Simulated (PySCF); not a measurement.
Isomers of C7H10O, mass 110.073 u with the commonest isotopes. Level of theory: PBE0-D3(BJ)/def2-SVP geometry optimisation, gas phase in PySCF. One conformer each, none proved a minimum here; rigid rotors.

Question: Order these by out-of-plane moment Σ m c² = (Ia + Ib − Ic)/2, smallest first.
A. `[CH2:1]=[CH:2][CH2:3][C:4](=[CH2:5])[C:6]([CH3:7])=[O:8]` with C1–C2–C3–C4 -128°, C2–C3–C4–C5 -105°, C3–C4–C6–C7 11°
B. `[CH2:1]=[CH:2][C@H:3]1[CH2:4]/[C:5](=[CH:6]\[CH3:7])[O:8]1` with C1–C2–C3–C4 127°
C. `[CH3:1][CH2:2][CH2:3][c:4]1[cH:5][cH:6][o:7][cH:8]1` with C1–C2–C3–C4 -62°, C2–C3–C4–C5 -64°
D. `[O:1]=[C:2]([CH:3]1[CH2:4][CH2:5]1)[CH:6]1[CH2:7][CH2:8]1` with O1–C2–C3–C4 31°, O1–C2–C6–C7 -35°
E. `[CH3:1][O:2][C:3]1=[CH:4][CH2:5][CH2:6][CH:7]=[CH:8]1` with C1–O2–C3–C4 -1°, C3–C4–C5–C6 32°, C4–C5–C6–C7 -44°, C5–C6–C7–C8 31°, O2–C3–C8–C7 167° (2-methoxy-1,3-cyclohexadiene)
F. `[CH2:1]=[C:2]([CH3:3])/[C:4]([CH3:5])=[CH:6]\[CH:7]=[O:8]` with C1–C2–C4–C5 129°, C4–C6–C7–O8 175°

Answer: E (8.50 u·Å²), B (19.82 u·Å²), A (26.06 u·Å²), F (31.40 u·Å²), D (39.04 u·Å²), C (49.76 u·Å²).

Question: Order these by rotational constant B, smallest first.
A. `[CH2:1]=[CH:2][C@H:3]1[CH2:4]/[C:5](=[CH:6]\[CH3:7])[O:8]1` with C1–C2–C3–C4 127°
B. `[CH3:1][O:2][C:3]1=[CH:4][CH2:5][CH2:6][CH:7]=[CH:8]1` with C1–O2–C3–C4 -1°, C3–C4–C5–C6 32°, C4–C5–C6–C7 -44°, C5–C6–C7–C8 31°, O2–C3–C8–C7 167° (2-methoxy-1,3-cyclohexadiene)
C. `[O:1]=[C:2]([CH:3]1[CH2:4][CH2:5]1)[CH:6]1[CH2:7][CH2:8]1` with O1–C2–C3–C4 31°, O1–C2–C6–C7 -35°
D. `[CH3:1][CH2:2][CH2:3][c:4]1[cH:5][cH:6][o:7][cH:8]1` with C1–C2–C3–C4 -62°, C2–C3–C4–C5 -64°
E. `[CH2:1]=[C:2]([CH3:3])/[C:4]([CH3:5])=[CH:6]\[CH:7]=[O:8]` with C1–C2–C4–C5 129°, C4–C6–C7–O8 175°

Answer: A (984.7 MHz), C (1188 MHz), D (1272 MHz), E (1345 MHz), B (1497 MHz).

Question: Order these by rotational constant A, largest first.
A. `[CH3:1][CH2:2][CH2:3][c:4]1[cH:5][cH:6][o:7][cH:8]1` with C1–C2–C3–C4 -62°, C2–C3–C4–C5 -64°
B. `[CH3:1][O:2][C:3]1=[CH:4][CH2:5][CH2:6][CH:7]=[CH:8]1` with C1–O2–C3–C4 -1°, C3–C4–C5–C6 32°, C4–C5–C6–C7 -44°, C5–C6–C7–C8 31°, O2–C3–C8–C7 167°
C. `[CH2:1]=[CH:2][C@H:3]1[CH2:4]/[C:5](=[CH:6]\[CH3:7])[O:8]1` with C1–C2–C3–C4 127°
D. `[O:1]=[C:2]([CH:3]1[CH2:4][CH2:5]1)[CH:6]1[CH2:7][CH2:8]1` with O1–C2–C3–C4 31°, O1–C2–C6–C7 -35°
E. `[CH2:1]=[C:2]([CH3:3])/[C:4]([CH3:5])=[CH:6]\[CH:7]=[O:8]` with C1–C2–C4–C5 129°, C4–C6–C7–O8 175°
F. `[CH2:1]=[CH:2][CH2:3][C:4](=[CH2:5])[C:6]([CH3:7])=[O:8]` with C1–C2–C3–C4 -128°, C2–C3–C4–C5 -105°, C3–C4–C6–C7 11°

Answer: C (7323 MHz), D (5637 MHz), B (4522 MHz), A (4403 MHz), E (3066 MHz), F (3004 MHz).

```json
{"SMILES": "C=C(C)/C(C)=C\\C=O", "point group": "C1", "Ia (u·Å²)": "164.81", "Ib (u·Å²)": "375.69", "Ic (u·Å²)": "477.70", "κ": "-0.71", "μa (D)": "4.37", "μb (D)": "0.51", "μc (D)": "0.04"}
{"SMILES": "O=C(C1CC1)C1CC1", "point group": "near C2v", "Ia (u·Å²)": "89.66", "Ib (u·Å²)": "425.57", "Ic (u·Å²)": "437.14", "κ": "-0.99", "μa (D)": "0.01", "μb (D)": "2.56", "μc (D)": "0.02"}
{"SMILES": "CCCc1ccoc1", "point group": "C1", "Ia (u·Å²)": "114.78", "Ib (u·Å²)": "397.34", "Ic (u·Å²)": "412.59", "κ": "-0.97", "μa (D)": "0.67", "μb (D)": "0.45", "μc (D)": "0.05"}
{"SMILES": "C=C[C@H]1C/C(=C\\C)O1", "point group": "C1", "Ia (u·Å²)": "69.01", "Ib (u·Å²)": "513.22", "Ic (u·Å²)": "542.60", "κ": "-0.98", "μa (D)": "0.71", "μb (D)": "1.92", "μc (D)": "0.23"}
{"SMILES": "COC1=CCCC=C1", "point group": "C1", "Ia (u·Å²)": "111.76", "Ib (u·Å²)": "337.54", "Ic (u·Å²)": "432.30", "κ": "-0.80", "μa (D)": "0.14", "μb (D)": "0.92", "μc (D)": "0.10"}
{"SMILES": "C=CCC(=C)C(C)=O", "point group": "C1", "Ia (u·Å²)": "168.26", "Ib (u·Å²)": "338.46", "Ic (u·Å²)": "454.60", "κ": "-0.60", "μa (D)": "2.52", "μb (D)": "0.53", "μc (D)": "1.17"}
```

Cost: 6 timed runs behind this (PBE0-D3(BJ)/def2-SVP geometry optimisation; inputs of 18 atoms) took 44 s to 2.5 min of wall time each (median 69 s), on one thread of AMD EPYC 9R45 or Arm Neoverse V2 (where recorded). Some hosts were shared with other jobs, which can slow a run.
